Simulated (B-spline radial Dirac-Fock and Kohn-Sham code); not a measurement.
## Form factor and incoherent scattering function of Sn⁴⁸⁺

System: tin as Sn⁴⁸⁺ in the configuration 1s2.

Method: Dirac-Fock orbitals of the configuration average with a finite nucleus. Computed with a radial atomic solver. f₀ is the Fourier transform of the spherical electron density, S the Waller-Hartree incoherent function, and s = sin θ/λ. The electron scattering factor follows from the Mott-Bethe formula f_e = 0.023934 Å⁻¹·(Z − f₀)/s².

```
s (Å⁻¹)     f₀      S  f_e (Å)
      0  2.000  0.000        –
   0.09  2.000  0.000  141.832
   0.11  2.000  0.000   94.945
   0.14  2.000  0.001   58.614
   0.17  2.000  0.001   39.752
   0.21  1.999  0.001   26.051
   0.26  1.999  0.002   16.995
   0.32  1.998  0.003   11.219
    0.4  1.997  0.005    7.181
   0.49  1.996  0.008    4.785
   0.61  1.994  0.012    3.088
   0.75  1.991  0.019    2.043
   0.93  1.986  0.028    1.329
   1.15  1.978  0.043    0.869
   1.43  1.967  0.066    0.562
   1.76  1.950  0.099    0.371
   2.18  1.924  0.150    0.242
    2.7  1.885  0.224    0.158
   3.34  1.828  0.330    0.103
   4.13  1.745  0.477    0.068
   5.11  1.630  0.671    0.044
   6.32  1.476  0.911    0.029
   7.81  1.281  1.180    0.019
```

f₀ starts at the number of electrons, 2. The sum of ⟨r²⟩ over the electrons is 0.002249 bohr². For an ion f_e diverges as s goes to zero, because of the net charge.
